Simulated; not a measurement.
Born–Oppenheimer molecular dynamics of C2H7AlO2 (12 atoms, charge 0, multiplicity 1). It starts at the highest image of a converged band. Of that band: Neighbouring images differ by up to 3.3 eV, so the band resolves the path poorly. A vibrational analysis at the climbing image gives 2 clearly imaginary modes (1490i, 69i cm⁻¹): a point of higher order, so a lower path passes nearby.

The calculation used RKS BHLYP-D4/def2-SVP.

* ensemble: NVE (velocity Verlet)
* time step: 0.5 fs
* steps asked: 200
* starting velocities drawn for: 300 K
* seed: 4697

First frame:

```xyz
12
Properties=species:S:1:pos:R:3
Al -0.436 0.574 0.373
C 1.381 -0.482 0.484
O -0.615 1.302 -1.158
C -0.812 -0.103 -1.454
H 0.317 -0.709 -0.353
O -1.072 0.728 1.919
H 2.165 -0.234 -0.233
H 1.485 -1.515 0.822
H 1.539 0.135 1.383
H -1.859 -0.335 -1.682
H -0.180 -0.444 -2.280
H -1.913 1.083 2.178
```

Question: How far do the bonds stretch over the last three quarters of this one trajectory? (Pairs bonded in most of those frames.)

Answer: 
```json
{"bond": "Al1–O3", "mean (Å)": "1.707", "spread (Å)": "0.012", "shortest": "1.69", "longest": "1.73"}
{"bond": "Al1–C4", "mean (Å)": "1.870", "spread (Å)": "0.072", "shortest": "1.77", "longest": "1.97"}
{"bond": "Al1–O6", "mean (Å)": "1.673", "spread (Å)": "0.021", "shortest": "1.63", "longest": "1.70"}
{"bond": "C2–H5", "mean (Å)": "1.096", "spread (Å)": "0.030", "shortest": "1.05", "longest": "1.15"}
{"bond": "C2–H7", "mean (Å)": "1.096", "spread (Å)": "0.023", "shortest": "1.05", "longest": "1.13"}
{"bond": "C2–H8", "mean (Å)": "1.095", "spread (Å)": "0.020", "shortest": "1.06", "longest": "1.14"}
{"bond": "C2–H9", "mean (Å)": "1.096", "spread (Å)": "0.018", "shortest": "1.05", "longest": "1.13"}
{"bond": "O3–C4", "mean (Å)": "1.491", "spread (Å)": "0.037", "shortest": "1.46", "longest": "1.58"}
{"bond": "C4–H10", "mean (Å)": "1.094", "spread (Å)": "0.013", "shortest": "1.07", "longest": "1.12"}
{"bond": "C4–H11", "mean (Å)": "1.094", "spread (Å)": "0.006", "shortest": "1.08", "longest": "1.11"}
{"bond": "O6–H12", "mean (Å)": "0.954", "spread (Å)": "0.011", "shortest": "0.93", "longest": "0.98"}
```

Mean temperature of the second half: 864 K. The conserved energy stayed within 0.13 meV per atom of its start (net change 0.092 meV per atom), so the integration is sound. The system heated up, since it started high on the potential surface and ran downhill. A run of 0.1 ps of so small a system gives no equilibrium averages. The orbitals stay closed-shell, which can raise the energy where a bond breaks towards radicals; this wasn't checked here.

The run took 10 min on 2 threads of Arm Neoverse V1, with other jobs on the host, peak memory 0.23 GiB.
